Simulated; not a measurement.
`C=[CH][SnH2][Cl]` + H₂Se → `[Cl][SnH2][SeH]` + `C=C`  (ligand exchange at the Sn–C bond)

Program: an electronic-structure code. Geometries: PBE0-D4/def2-TZVP. ΔE: electronic, gas phase. CCSD(T)/CBS adds triple-zeta CCSD(T) − MP2 to the extrapolated MP2 energy (def2 sets, frozen cores). This one scheme is used for every species. Elements past krypton have def2 core potentials. For Se, Sn outer-core shells are correlated without core-valence functions, which leaves a few kJ/mol of doubt a bond. Scalar relativity is left out up to krypton. One conformer a species, not always the lowest.

```
           species  MP2/def2-QZVPP energy (Eh)
`C=[CH][SnH2][Cl]`                  -752.66001
              H₂Se                 -2401.64268
 `[Cl][SnH2][SeH]`                 -3075.91275
             `C=C`                   -78.42544
```

(1) Work out ΔE.

(2) What do rigid-rotor, harmonic-oscillator terms from PBE0-D4/def2-TZVP frequencies (298.15 K, 1 bar) make of the CCSD(T)/CBS value? (Estimate.)

Largest T1 diagnostic among the species: 0.012.

## Answers

(1) ΔE = (-3075.91275) + (-78.42544) − (-752.66001) − (-2401.64268) = -0.03550 Eh = -93.2 kJ/mol. CCSD(T)/CBS gives -94.3 kJ/mol.

(2) Computed: ΔZPE = +9.6 kJ/mol, ΔH = -85.5 kJ/mol, ΔS = -2 J/(mol·K), ΔG = -84.9 kJ/mol.

Leaving LDA and LC-ωPBE aside and taking each functional with its dispersion term where it has one, the values, not all of them listed here, spread over 8.8 kJ/mol, from BHLYP-D4 to ωB97X-V. LDA lies +5.0 kJ/mol from PBE without D4. At CCSD(T), def2-SVP lies +4.0 kJ/mol from the extrapolated value and def2-TZVPP +8.9 kJ/mol.

Wall-clock times of runs on species here (3 to 9 atoms): LC-wPBE/def2-TZVPP single point (3 runs), 0.65 to 1.6 s each; CCSD(T)/def2-SVP single point (4 runs), 0.35 to 4.1 s each; PBE0-D4/def2-TZVP relaxation (4 runs), 2.9 to 43 s each; PBE0-D4/def2-TZVP vibrational analysis (4 runs), 4.5 s to 1.7 min each. They ran on 2 to 4 threads of AMD EPYC 7R13 or Intel Xeon Platinum 8488C (where recorded). Some hosts were shared, so the times are rough. The program was a development build.
